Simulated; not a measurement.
A set of 12 reactions (hydrogenolysis), with CCSD(T)/CBS values in kJ/mol:

```
                                                                            reaction     ΔE
                                `CC[As]([SiH3])C(C)C` + H₂ → `CC[AsH][SiH3]` + `CCC`  -44.6
                                           `CN[SiH](Cl)Cl` + H₂ → `CN[SiH2]Cl` + HCl   83.1
                                                 `N#CCB(O)F` + H₂ → `CB(O)F` + `C#N`  -37.4
                                          `CO/C(O)=C/C=O` + H₂ → `O=C/C=C\O` + CH₃OH  -66.9
                                 `[NH2][Ga]([OH])[Br]` + H₂ → `[NH2][GaH][Br]` + H₂O   24.7
                                                   `CC(Cl)C=O` + H₂ → `O=CCCl` + CH₄  -51.9
                                `C[SiH](F)[SiH](F)F` + H₂ → `C[SiH](F)[SiH2]F` + H–F  125.8
`Cl[Si](Cl)(Cl)[GeH2][Si](Cl)(Cl)Cl` + H₂ → `Cl[Si](Cl)(Cl)[GeH3]` + `Cl[SiH](Cl)Cl`    4.0
                              `O[SiH]1C[CH2][Zn]1` + H₂ → `C1[CH2][Zn][SiH2]1` + H₂O   62.0
                   `[OH][AlH][Al]([F])[CH2]S` + H₂ → `[OH][AlH2]` + `[F][AlH][CH2]S`   15.9
                   `C=C[N]([GeH3])[Si](C)(C)C` + H₂ → `C[SiH](C)C` + `C=C[NH][GeH3]`   51.3
                                          `N[Si]1(Cl)CN1` + H₂ → `Cl[SiH]1CN1` + NH₃   48.3
```

Isolated molecules relaxed with PBE0-D4/def2-TZVP; ΔE leaves out vibrations. CBS: MP2 limit from def2 TZ/QZ plus the TZ coupled-cluster correction, frozen cores. This one scheme is used for every species. Double bonds are as drawn, so ΔE can hold a change between cis and trans. Functionals use def2-TZVPP. B3LYP here is the variant with VWN-RPA as its local correlation; programs differ in this. For As, Br, Ga, Ge outer-core shells are correlated without core-valence functions, which leaves a few kJ/mol of doubt a bond. Scalar relativity is left out up to krypton. One conformer a species, not always the lowest. Close contacts that the SMILES don't draw, and that count in the energies: S···Al 2.50 Å in `[OH][AlH][Al]([F])[CH2]S`.

**Question.** Give the mean, mean absolute and largest difference (level minus CCSD(T)/CBS, kJ/mol) for: PBE-D4, PBE0-D4, B3LYP-D4, ωB97X-V, PBE, r2SCAN, B3LYP, HF/def2-TZVPP, CCSD/def2-TZVPP, HF/def2-QZVPP, SCS-MP2/def2-QZVPP, HF/CBS(def2), MP2/CBS(def2), CCSD/CBS(def2). (Estimate.)

**Answer.** Computed: 
```csv
level,mean,mean absolute,largest
PBE-D4,1.9,6.1,22.1
PBE0-D4,-1.1,5.9,12.8
B3LYP-D4,0.0,3.9,-6.8
ωB97X-V,-2.0,4.2,-11.6
PBE,-6.5,10.0,-31.3
r2SCAN,0.8,6.2,-14.0
B3LYP,-13.3,13.8,-39.3
HF/def2-TZVPP,-22.6,23.7,-54.0
CCSD/def2-TZVPP,-6.1,6.5,-13.2
HF/def2-QZVPP,-22.8,24.2,-54.6
SCS-MP2/def2-QZVPP,-0.2,3.6,-11.7
HF/CBS(def2),-22.8,24.3,-54.6
MP2/CBS(def2),6.5,6.6,11.9
CCSD/CBS(def2),-4.9,4.9,-9.9
```

The largest T1 diagnostic in the set is 0.018, for `O=C/C=C\O` (customary mark 0.02).

CCSD(T)/CBS is a level of theory with its own doubt, and the functionals carry their triple-zeta basis error, so these figures describe this set and don't rank the functionals.

Wall-clock times of runs on species here (2 to 23 atoms): PBE-D4/def2-TZVPP single point (36 runs), 0.1 to 4.1 s each on 2 to 4 threads, plus one NVIDIA H100 GPU for 3 of the runs; B3LYP-D4/def2-TZVPP single point (36 runs), 0.1 to 9.5 s each on 2 to 4 threads, plus one NVIDIA H100 GPU for 3 of the runs; CCSD(T)/def2-QZVPP single point (10 runs), 0.15 to 87 s each on 2 threads, plus one NVIDIA H100 GPU for one of the runs; MP2/def2-QZVPP single point (24 runs), 8.5 to 48 s each on 2 to 4 threads, plus one NVIDIA H100 GPU for 3 of the runs; PBE0-D4/def2-TZVP relaxation (36 runs), 0.15 s to 2.1 min each on 2 to 4 threads, plus one NVIDIA H100 GPU for 3 of the runs; PBE0-D4/def2-TZVP vibrational analysis (32 runs), 0.15 s to 5 min each on 2 to 4 threads, plus one NVIDIA H100 GPU for one of the runs. They ran on various AMD EPYC, Arm Neoverse and Intel Xeon processors (where recorded). Some hosts and some GPUs were shared, and the program was a development build.
